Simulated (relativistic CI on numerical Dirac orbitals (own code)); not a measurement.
# Pa⁴⁺: resonant inelastic scattering at the M4,5 edge

Computed with this model: Dirac-Coulomb-Breit CI, separate exchange-only KLI orbitals for each configuration, a model potential for QED, Kramers-Heisenberg scattering through one core-hole configuration in a parametric crystal field, unscaled Slater integrals; configurations [Rn] 5f → [Ar] 3d9 4s2 4p6 4d10 4f14 5s2 5p6 5d10 5f2 6s2 6p6; 300 K; core-hole width 3 eV; summed over polarisations. Incident energies are the highest absorption maxima for each field (at most a few, so the weaker spin-orbit partner edge can be absent), on the computed scale of the free ion. Intensities are in per cent of the strongest line above 0.02 eV; levels within 1 cm⁻¹ are merged; final levels count from the ground level, the first row holds all elastic scattering, lines under 0.4 are left out and each table stops after 24 rows. The scale of the Slater integrals is a model choice and moves the terms in proportion.

Field parameters in Wybourne normalisation; cubic f-shell fields have B⁴₄ = √(5/14) B⁴₀ and B⁶₄ = −√(7/2) B⁶₀. The field is a parameter set, without covalency.

S is read from ⟨S²⟩ = S(S + 1).

D3d, B20 = 8060, B40 = -1320, B43 = -6180, B60 = -1400, B63 = 160, B66 = -260 cm⁻¹:

```csv
Final level (eV),Degeneracy,Irrep,S,3445.9 eV,3611 eV
0.000,2,Γ4,0.50,3435.3,1053.2
0.420,2,Γ5+Γ6,0.50,100.0,70.4
0.520,2,Γ4,0.50,44.5,34.3
0.744,2,Γ4,0.50,27.6,15.1
1.010,2,Γ4,0.50,11.2,4.2
1.228,2,Γ5+Γ6,0.50,8.3,1.3
1.319,2,Γ4,0.50,10.2,1.9
```

D4h, B20 = -1830, B40 = 8690, B44 = 4320, B60 = 430, B64 = 2760 cm⁻¹:

```
Final level (eV)  Degeneracy  Irrep     S  3445.9 eV  3611 eV
           0.000           2     Γ7  0.50     2648.4    813.2
           0.305           2     Γ6  0.50      100.0     77.6
           0.397           2     Γ7  0.50       92.9     70.8
           0.764           2     Γ7  0.50        4.0      8.3
           0.969           2     Γ7  0.50       13.7      3.0
           1.026           2     Γ6  0.50       16.7      3.2
           1.130           2     Γ6  0.50       18.5      3.3
```

Oh, B40 = 5970, B60 = 800 cm⁻¹:

```
Final level (eV)  Degeneracy  Irrep     S  3446 eV  3610.9 eV
           0.000           2     Γ7  0.50   1238.9      361.5
           0.196           4     Γ8  0.50    100.0       75.1
           0.676           2     Γ7  0.50      0.4        1.7
           0.851           4     Γ8  0.50     10.7        3.3
           0.987           2     Γ6  0.50      5.7        0.9
```

For the first field the strongest loss at the lowest incident energy is the level at 0.42 eV (S = 0.50, against 0.50 in the thermal ground state).
